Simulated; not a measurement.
Consider the formal exchange of groups at a C–Se bond: `O=C[SeH]` + `OBO` → `O=CB(O)O` + H₂Se.

Program: an electronic-structure code. Geometries: PBE0-D4/def2-TZVP. ΔE: electronic, gas phase. CCSD(T)/CBS adds triple-zeta CCSD(T) − MP2 to the extrapolated MP2 energy (def2 sets, frozen cores). This one scheme is used for every species. DFT in def2-TZVPP. For Se outer-core shells are correlated without core-valence functions, which leaves a few kJ/mol of doubt a bond. Scalar relativity is left out up to krypton. One conformer a species, not always the lowest.

`O=C[SeH]`:

Cartesian coordinates in Å:
```
O 0.350 0.568 1.649
C 0.329 0.182 0.524
Se -1.307 -0.159 -0.437
H 1.234 -0.019 -0.077
H -0.606 -0.572 -1.660
```

`OBO`:

```xyz
6

O    -0.597   -0.813   -0.423
B     0.326    0.124   -0.061
O     0.021    1.013    0.913
H    -0.289   -1.395   -1.119
H     1.405    0.192   -0.576
H    -0.865    0.879    1.265
```

`O=CB(O)O`:

Z-matrix (Å, degrees):
```
C
B 1 1.606
O 1 1.212 2 119.0
H 1 1.111 2 121.6 3 180.0
O 2 1.351 1 117.5 3 0.0
O 2 1.352 1 119.6 3 -180.0
H 5 0.966 2 109.6 1 0.0
H 6 0.962 2 113.2 1 180.0
```

H₂Se:

Cartesian coordinates in Å:
```
Se 0.566 -0.204 -0.326
H -0.189 1.052 -0.269
H -0.377 -0.848 0.595
```

```csv
level,ΔE (kcal/mol)
PBE-D4,2.6
r2SCAN-D4,1.9
ωB97M-V,-2.3
r2SCAN,1.9
SCS-MP2/def2-QZVPP,-1.0
HF/CBS(def2),-4.2
MP2/CBS(def2),-0.1
CCSD/CBS(def2),-2.9
```

(1) What does CCSD(T)/CBS give? (Estimate.)

Largest T1 diagnostic among the species: 0.015.

Results:

(1) Computed: -1.9 kcal/mol. The listed levels differ from it by 4.5, 3.8, -0.4, 3.8, 0.9, -2.3, 1.8, -1.0 kcal/mol.

From PBE to PBE0 (25 % exact exchange), in def2-TZVPP and without D4, ΔE moves by −2.6 kcal/mol. In def2-TZVPP, CCSD(T) changes the Hartree–Fock value by +2.3 kcal/mol (the triples alone add +1.0 kcal/mol) and MP2 changes it by +4.1 kcal/mol.

CCSD(T)/CBS has its own doubt, a few kJ/mol and more with outer-core shells, so smaller differences from it don't rank the levels.

Wall-clock times of runs on species here (3 to 8 atoms): PBE-D4/def2-TZVPP single point (4 runs), 0.8 to 3 s each; r2SCAN-D4/def2-TZVPP single point (4 runs), 1.3 to 4.9 s each; wB97M-V/def2-TZVPP single point (4 runs), 1.8 to 12 s each; MP2/def2-QZVPP single point (2 runs), 13 to 16 s each; PBE0-D4/def2-TZVP relaxation (4 runs), 3.7 to 23 s each; PBE0-D4/def2-TZVP vibrational analysis (3 runs), 4.5 to 69 s each. They ran on 2 threads of various AMD EPYC, Arm Neoverse and Intel Xeon processors. The hosts were shared, so the times are rough. The program was a development build.
